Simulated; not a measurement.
`[NH2][AlH][C](=O)O[SiH3]` + `BO` → `B[O][AlH][NH2]` + `O=CO[SiH3]`  (ligand exchange at the Al–C bond)

Program: an electronic-structure code. Geometries: PBE0-D4/def2-TZVP. ΔE: electronic, gas phase. CCSD(T)/CBS is the MP2 limit (def2-TZVPP, def2-QZVPP) plus CCSD(T) − MP2 in def2-TZVPP, frozen cores. This one scheme is used for every species. Functionals use def2-TZVPP. B3LYP here is the variant with VWN-RPA as its local correlation; programs differ in this. Each species was taken in one conformer, which may not be the lowest.

`[NH2][AlH][C](=O)O[SiH3]`:

Cartesian coordinates in Å:
```
N -2.662 -0.524 0.027
Al -1.522 -0.223 1.331
C 0.374 0.121 0.752
O 1.296 0.344 1.501
O 0.580 0.086 -0.586
Si 2.169 0.362 -1.117
H -3.646 -0.715 0.131
H -2.402 -0.526 -0.947
H -1.944 -0.221 2.848
H 2.042 0.253 -2.589
H 2.626 1.720 -0.746
H 3.089 -0.678 -0.606
```

`BO`:

```xyz
5

B    -0.381    0.178    0.002
O     0.716   -0.396    0.535
H    -1.248    0.496    0.764
H    -0.467    0.353   -1.183
H     1.380   -0.631   -0.117
```

`B[O][AlH][NH2]`:

Cartesian coordinates in Å:
```
B 1.111 1.330 1.307
O 0.397 0.359 0.742
Al -0.514 -0.877 0.044
N -0.868 -0.776 -1.675
H 2.313 1.239 1.353
H 0.551 2.294 1.766
H -1.017 -2.069 0.934
H -0.572 -0.036 -2.291
H -1.402 -1.463 -2.181
```

`O=CO[SiH3]`:

```xyz
8

O     1.238   -0.778   -1.150
C     1.108    0.387   -0.903
O     0.197    0.877   -0.067
Si   -0.845   -0.224    0.697
H     1.725    1.186   -1.338
H    -1.697    0.654    1.528
H    -1.655   -0.943   -0.310
H    -0.070   -1.158    1.542
```

| level | ΔE (kcal/mol) | difference from CCSD(T)/CBS |
| --- | --- | --- |
| PBE-D4 | -28.4 | 3.8 |
| r2SCAN-D4 | -32.5 | -0.3 |
| B3LYP-D4 | -32.4 | -0.2 |
| ωB97M-V | -31.7 | 0.5 |
| PBE | -29.0 | 3.2 |
| PBE0 | -31.5 | 0.7 |
| B3LYP | -33.3 | -1.1 |
| CCSD(T)/def2-TZVPP | -32.1 | 0.1 |
| HF/def2-QZVPP | -39.4 | -7.2 |
| MP2/def2-QZVPP | -33.4 | -1.2 |
| CCSD(T)/CBS | -32.2 | 0 |

Largest T1 diagnostic among the species: 0.016.

From PBE to PBE0 (25 % exact exchange), in def2-TZVPP and without D4, ΔE moves by −2.4 kcal/mol. In def2-TZVPP, CCSD(T) changes the Hartree–Fock value by +6.9 kcal/mol (the triples alone add +1.3 kcal/mol) and MP2 changes it by +5.8 kcal/mol. The D4 term adds +0.9 kcal/mol with B3LYP and +0.6 kcal/mol with PBE0; it sums over pairs of atoms, weighted by their polarisabilities, and B3LYP, whose exchange is more repulsive, gets the larger term.

CCSD(T)/CBS has its own doubt, a few kJ/mol and more with outer-core shells, so smaller differences from it don't rank the levels.

Wall times of runs on species here (5 to 12 atoms): PBE-D4/def2-TZVPP single point (4 runs), 0.75 to 3.5 s each on 2 to 4 threads; B3LYP-D4/def2-TZVPP single point (4 runs), 0.85 to 7.5 s each on 2 to 4 threads; B97M-V/def2-TZVPP single point (3 runs), 2.5 to 11 s each on 2 threads; MP2/def2-QZVPP single point (3 runs), 14 to 34 s each on 2 to 4 threads; CCSD(T)/def2-QZVPP single point, 37 s on 2 threads; PBE0-D4/def2-TZVP vibrational analysis (3 runs), 13 s to 1.9 min each on 2 threads. They ran on Arm Neoverse V1 or Arm Neoverse V2 (where recorded). Some hosts were shared, so the times are rough. The program was a development build.
